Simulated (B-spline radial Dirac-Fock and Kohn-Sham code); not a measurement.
## Electron momentum distribution of Es⁸⁴⁺: Compton profiles

System: einsteinium as Es⁸⁴⁺, configuration [Ne] 3s2 3p3.

Level of theory: the impulse approximation on Dirac-Fock orbitals of the configuration average with a finite nucleus; an atomic code on a B-spline grid. pz is in atomic units of momentum; subshell profiles are per electron, for a selection of subshells; open shells are spread over both j values by their weights.

```
 pz   J total   J 2s1/2   J 2p1/2   J 2p3/2   J 3p3/2
  0    0.3221    0.0235    0.0112    0.0137    0.0310
0.8    0.3213    0.0234    0.0112    0.0137    0.0310
  1    0.3209    0.0234    0.0112    0.0137    0.0310
1.2    0.3203    0.0234    0.0112    0.0137    0.0310
1.4    0.3197    0.0233    0.0112    0.0137    0.0309
1.6    0.3190    0.0233    0.0112    0.0137    0.0309
1.8    0.3182    0.0233    0.0112    0.0137    0.0309
  2    0.3173    0.0232    0.0112    0.0137    0.0309
2.5    0.3147    0.0231    0.0112    0.0137    0.0309
  3    0.3116    0.0230    0.0112    0.0137    0.0309
  4    0.3037    0.0226    0.0112    0.0137    0.0306
  5    0.2940    0.0221    0.0112    0.0137    0.0302
  7    0.2703    0.0209    0.0111    0.0137    0.0286
 10    0.2291    0.0186    0.0111    0.0135    0.0238
 15    0.1659    0.0141    0.0108    0.0128    0.0129
 20    0.1236   0.00967    0.0101    0.0116   0.00510
 30   0.07724   0.00360   0.00792   0.00797   0.00172
 40   0.04828   0.00121   0.00548   0.00466   0.00157
 60   0.01971  0.000563   0.00219   0.00131  0.000576
100  0.005461  0.000389  0.000367  0.000119  5.05e-05
```

J(0) = 0.3221. The 3s1/2 subshell gives the largest part, 29 %.

Mean momentum ⟨p⟩ by subshell (a.u.): 1s1/2 129, 2s1/2 46.5, 2p1/2 59.5, 2p3/2 45.7, 3s1/2 24.6, 3p1/2 28.9, 3p3/2 24.9.

Values without a named source are computed, but for edge energies of neutral atoms, which are taken from tables.
